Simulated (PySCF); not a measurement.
**How methods differ on the ionisation energy of Bk⁶¹⁺**

Bk⁶¹⁺ [Kr] (1S) → Bk⁶²⁺ [Ar] 3d10 4s2 4p5 (2P), as a difference of total energies. Computed with PySCF 2.14 in an even-tempered Gaussian basis (18 s from 9.8 bohr⁻², ratio 2.5; 14 p from 13 bohr⁻², ratio 2.5; 8 d from 23 bohr⁻², ratio 2.5; 4 f from 63 bohr⁻², ratio 2.7; 4 g from 95 bohr⁻², ratio 2.7), with scalar relativity by spin-free X2C-1e. Correlated levels: outer shells: [Ne] frozen; virtual orbitals above 40 to 60 times the deepest correlated orbital energy dropped. The calculations carry no spin-orbit coupling.

```tsv
method	ionisation energy (eV)
UHF	4319.5
LDA	4321.2
PBE	4320.5
PBE0	4320.8
r2SCAN	4321.6
PW91	4321.2
M06-2X	4321.8
MP2 (outer shells)	4321.3
SCS-MP2 (outer shells)	4321.0
```

A first-order spin-orbit estimate (lowest level to lowest level, LS coupling) adds -117.6 eV.

Breit and QED terms and the two-electron picture change are absent.

For comparison: 4202 ± 12 eV (theoretical estimate listed by NIST; NIST Atomic Spectra Database, ionization energies).
